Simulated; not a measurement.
Energy profile

The step: C₂H₆BFO ([CH3][O][B]([CH3])[F]) → C₂H₅BO ([CH3][B]1[CH2][O]1) + HF; bonds formed: B1–C4, F2–H5; bonds broken: B1–F2, C4–H5 (atoms numbered as in the saddle structure below).

B1  (0.105, -0.211, -0.242)
F2  (-1.268, 0.296, -1.238)
O3  (1.296, 0.063, -0.814)
C4  (0.732, 1.287, -0.238)
H5  (-0.712, 1.045, -0.639)
C6  (-0.421, -1.322, 0.700)
H7  (0.677, 2.078, -0.987)
H8  (1.218, 1.608, 0.680)
H9  (-1.373, -1.066, 1.166)
H10  (0.311, -1.534, 1.484)
H11  (-0.565, -2.244, 0.129)
(Å)

Electronic energies by CCSD(T) at an estimated basis limit (MP2 extrapolated from triple and quadruple zeta, plus CCSD(T) − MP2 in triple zeta), on PBE0-D4/def2-TZVP structures; C2H6BFO, singlet; no counterpoise correction. Basis: def2-TZVPP and def2-QZVPP; cores frozen in the correlated methods. Extrapolation: Hartree–Fock as exp(−7.88 √X), correlation as X^−2.97.

Task: Give the profile in eV, counted from the start structure. (An estimate is asked for; the value comes from the calculation.)

Result: Computed:
```tsv
point	eV
start structure	0.000
saddle	3.907
end structure	2.940
separated: C2H5BO (linked as [CH3][B]1[CH2][O]1; B1, O3, C4, C6, H7, H8, H9, H10, H11; singlet) + HF (F2, H5; singlet)	3.129
```

T1 diagnostic: at most 0.015.

For scale, one of the runs: CCSD(T)/def2-TZVPP, 239 basis functions, launched by `dft run in.yaml --threads 4 --pin off --events-out ev --progress --plain --max-ram 9574MiB`. Time: 2.2 min of wall clock on 4 CPU threads of an Arm Neoverse V1; the host was shared. Peak host memory: 5 GiB.
